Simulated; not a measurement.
Reactions of AlH5O2Si, SMILES `O[SiH](O)[AlH2]`.

Computed with an electronic-structure code on PBE0-D4/def2-TZVP structures; ΔE is electronic, products minus reactants. CCSD(T)/CBS is the MP2 limit (def2-TZVPP, def2-QZVPP) plus CCSD(T) − MP2 in def2-TZVPP, frozen cores. This one scheme is used for every species. DFT in def2-TZVPP. For Br, Ge outer-core shells are correlated without core-valence functions, which leaves a few kJ/mol of doubt a bond. Scalar relativity is left out up to krypton. One conformer a species, not always the lowest. Close contacts that the SMILES don't draw, and that count in the energies: S···Al 2.49 Å in `O[SiH]([AlH2])S`.

| reaction | ωB97X-V (kJ/mol) | CCSD(T)/CBS(def2) (kJ/mol) |
| --- | --- | --- |
| `O[SiH](O)[AlH2]` + `CN[SiH3]` → `CN([SiH3])[SiH](O)O` + `[AlH3]` | -101 | -104 |
| `O[SiH](O)[AlH2]` + `FC[SiH2][SiH3]` → `O[SiH]([AlH2])CF` + `O[SiH2][SiH3]` | 21 | 22 |
| `O[SiH](O)[AlH2]` + `[SiH3]Cl` → `O[SiH](O)[SiH2]Cl` + `[AlH3]` | -10 | -8 |
| `O[SiH](O)[AlH2]` + `CCCCCCCC` → `O[SiH2][AlH2]` + `CCCCCCCCO` | 177 | 185 |
| `O[SiH](O)[AlH2]` + `O[SiH3]` → `[AlH2][O][SiH3]` + `O[SiH2]O` | -188 | -192 |
| `O[SiH](O)[AlH2]` + `F[Si](Cl)(Cl)[GeH3]` → `O[SiH](O)[Si](F)(Cl)Cl` + `[AlH2][GeH3]` | -22 | -22 |
| `O[SiH](O)[AlH2]` + `[SiH3]OB(S)Cl` → `O[SiH]([AlH2])S` + `OB(Cl)O[SiH3]` | -52 | -50 |
| `O[SiH](O)[AlH2]` + `SC1=NC1` → `O[SiH]([AlH2])S` + `OC1=NC1` | 26 | 34 |
| `O[SiH](O)[AlH2]` + `C=C=NC` → `C=C=[N][AlH2]` + `C[SiH](O)O` | -217 | -222 |
| `O[SiH](O)[AlH2]` + HBr → `[AlH2][Br]` + `O[SiH2]O` | -192 | -197 |

Largest T1 diagnostic: 0.015, for `C=C=[N][AlH2]`.

Wall times of runs on species here (2 to 27 atoms): PBE0-D4/def2-TZVPP single point (28 runs), 0.35 to 12 s each on 2 to 6 threads, plus one NVIDIA H100 GPU for 4 of the runs; PBE0-D4/def2-TZVP vibrational analysis (21 runs), 3.5 s to 2.8 min each on 2 to 4 threads. They ran on various AMD EPYC, Arm Neoverse and Intel Xeon processors (where recorded). Some hosts and some GPUs were shared with other jobs. The program was a development build.
